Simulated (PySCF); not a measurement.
A species of formula C10H14 has this rotational fingerprint, computed with PBE0-D3(BJ)/def2-SVP geometry optimisation, gas phase in PySCF 2.14.0:

```
Rotational constants : A = 2562, B = 951.9, C = 818.8 MHz
Dipole components    : |μa| = 0.40 D, |μb| = 0.02 D, |μc| = 0.00 D
Inertial defect      : -110.98 u·Å²
κ                    : -0.85
```

Problem. Which structure is it? (One computed conformer of each.)
A. `CC(C)(C)c1ccccc1` (tert-butylbenzene)
B. `C1C[C@H]2[C@@H](C[C@@H]1CC2)C#C`
C. `[CH3:1]/[CH:2]=[CH:3]/[CH:4]=[CH:5]\[C:6]#[C:7][CH:8]([CH3:9])[CH3:10]` with C2–C3–C4–C5 180°
D. `[CH3:1][CH2:2][c:3]1[cH:4][cH:5][cH:6][c:7]([CH2:8][CH3:9])[cH:10]1` with C1–C2–C3–C4 90°, C6–C7–C8–C9 91°
E. `C#C[C@@]12CCC[C@@H](CC1)C2`

Solution. A. It is CC(C)(C)c1ccccc1, an asymmetric top, point group Cs. The candidates at the same level (rigid rotor, commonest isotopes):

| SMILES | A (MHz) | B (MHz) | C (MHz) | μa (D) | μb (D) | μc (D) | Δ (u·Å²) | point group | rotor |
| --- | --- | --- | --- | --- | --- | --- | --- | --- | --- |
| C#C[C@@H]1C[C@H]2CC[C@@H]1CC2 | 2376 | 1085 | 1076 | 0.84 | 0.01 | 0.08 | -209.07 | C1 | near-prolate asymmetric top |
| CCc1cccc(CC)c1 | 2277 | 825.9 | 666.3 | 0.00 | 0.34 | 0.00 | -75.42 | C2 | asymmetric top |
| C/C=C/C=C\C#CC(C)C | 2136 | 513.6 | 426.6 | 0.19 | 0.88 | 0.04 | -36.00 | C1 | asymmetric top |
| CC(C)(C)c1ccccc1 | 2562 | 951.9 | 818.8 | 0.40 | 0.02 | 0.00 | -110.98 | Cs | asymmetric top |
| C#C[C@@]12CCC[C@@H](CC1)C2 | 2403 | 1151 | 1012 | 0.92 | 0.06 | 0.05 | -150.15 | C1 | asymmetric top |

`C#C[C@@H]1C[C@H]2CC[C@@H]1CC2` has C 31 % too high; `C/C=C/C=C\C#CC(C)C` has C 48 % too low; `CCc1cccc(CC)c1` has C 19 % too low; `C#C[C@@]12CCC[C@@H](CC1)C2` has C 24 % too high. In the right answer the mirror of this Cs structure is the ab plane, so μc vanishes by symmetry. No structure here is proved a minimum.

Timing: 5 timed runs behind this (PBE0-D3(BJ)/def2-SVP geometry optimisation; inputs of 24 atoms) took 1.7 to 2.5 min of wall time each (median 2.1 min), on one thread of AMD EPYC 7R43 (where recorded). Some hosts were shared with other jobs.
